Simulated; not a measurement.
Molecule: DABCO, C₆H₁₂N₂, net charge 0, singlet state. 
Geometry from a B3LYP-D3(BJ)/def2-TZVP optimisation:
SMILES: C1N2CCN(CC2)C1
```xyz
20

C      0.6315     0.5526     1.3442
C      0.2206     1.5535     0.2212
N     -0.3373     0.8217    -0.9219
C     -1.5102     0.0611    -0.4757
C     -1.0994    -0.9398     0.6473
N      0.3373    -0.8217     0.9219
C      1.0842    -1.1141    -0.3069
C      0.6733    -0.1132    -1.4299
H      0.0879     0.7483     2.2708
H      1.6984     0.6197     1.5671
H      1.0776     2.1322    -0.1299
H     -0.5329     2.2608     0.5739
H     -2.2620     0.7699    -0.1223
H     -1.9281    -0.4593    -1.3401
H     -1.6412    -0.7425     1.5746
H     -1.3073    -1.9718     0.3569
H      2.1506    -1.0452    -0.0823
H      0.8740    -2.1459    -0.5963
H      0.2532    -0.6334    -2.2932
H      1.5298     0.4672    -1.7793
```
Charge 0, spin multiplicity 1.

Wanted: vertical triplet-singlet gap (E(triplet) - E(singlet); each state is the SCF solution reached for its spin; the molecule has degenerate orbitals, so one determinant may break the symmetry; for the triplet the Hartree-Fock reference is unstable and T1 is 0.028), in kJ/mol. Frozen core in correlated methods unless marked; unrestricted references for open shells; no spin-orbit coupling. No relativistic terms. 

```
level                 program  vertical triplet-singlet gap (kJ/mol)
--------------------  -------  -------------------------------------
HF/aug-cc-pVTZ        unnamed                                  444.4
SVWN5/def2-TZVPD      unnamed                                    ___
PBE/def2-TZVPD        unnamed                                  395.1
r2SCAN/def2-TZVPD     unnamed                                  423.3
B3LYP/def2-TZVPD      unnamed                                  435.5
PBE0/def2-TZVPD       unnamed                                    ___
BHLYP/def2-TZVPD      unnamed                                  488.8
CAM-B3LYP/def2-TZVPD  unnamed                                  479.3
wB97M-V/def2-TZVPD    unnamed                                  502.0
wB97X-V/def2-TZVPD    unnamed                                  514.9
B2PLYP/def2-TZVPD     unnamed                                    ___
RI-MP2/aug-cc-pVTZ    unnamed                                    ___
CCSD/aug-cc-pVDZ      unnamed                                  458.9
CCSD(T)/aug-cc-pVDZ   unnamed                                  440.6
```

Question: Fill in the missing entries.

Answer: 
- SVWN5/def2-TZVPD, vertical triplet-singlet gap (kJ/mol): 389.1
- PBE0/def2-TZVPD, vertical triplet-singlet gap (kJ/mol): 445.7
- B2PLYP/def2-TZVPD, vertical triplet-singlet gap (kJ/mol): 447.8
- RI-MP2/aug-cc-pVTZ, vertical triplet-singlet gap (kJ/mol): 533.4
